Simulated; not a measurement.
Basis sets compared for Ga(AsMe3)H3 (C3H12AsGa). The state is a singlet with charge 0. Geometry r2SCAN-D4/def2-SVP. The program on 2 threads of AMD EPYC 7R13 on a shared host; times are rough, and most runs start from earlier orbitals.

```
atom   x (Å)   y (Å)   z (Å)
 Ga1   0.456  -0.768   2.427
 As2   0.006  -0.014   0.050
  C3  -1.814  -0.233  -0.604
  C4   0.347   1.861  -0.344
  C5   1.037  -0.904  -1.340
  H6  -1.906   0.120  -1.642
  H7  -2.497   0.337   0.042
  H8  -2.089  -1.296  -0.549
  H9  -0.284   2.484   0.307
 H10   1.401   2.087  -0.125
 H11   0.130   2.089  -1.398
 H12   2.108  -0.745  -1.149
 H13   0.833  -1.984  -1.301
 H14   0.777  -0.514  -2.336
 H15   0.082  -2.292   2.273
 H16  -0.570   0.168   3.174
 H17   1.987  -0.395   2.514
```

Binding counts from free atoms (Ga doublet, As quartet, C triplet, H doublet) in the same basis, without a counterpoise term.

```
           level  functions  energy (Eh)  HOMO (eV)  LUMO (eV)  binding per atom (eV)  wall time
 PBE-D4/def2-SVP        166   -4280.8453      -6.19       0.02                   3.43      2.7 s
PBE0-D4/def2-SVP        166   -4280.9870      -7.42       0.84                   3.41      4.5 s
```

Estimate the rows for PBE-D4/def2-TZVP, PBE0-D4/def2-TZVP.


| level | functions | energy (Eh) | HOMO (eV) | LUMO (eV) | binding per atom (eV) | wall time |
| --- | --- | --- | --- | --- | --- | --- |
| PBE-D4/def2-TZVP | 261 | -4281.5071 | -6.27 | -0.28 | 3.42 | 4.4 s |
| PBE0-D4/def2-TZVP | 261 | -4281.6421 | -7.48 | 0.47 | 3.40 | 9 s |
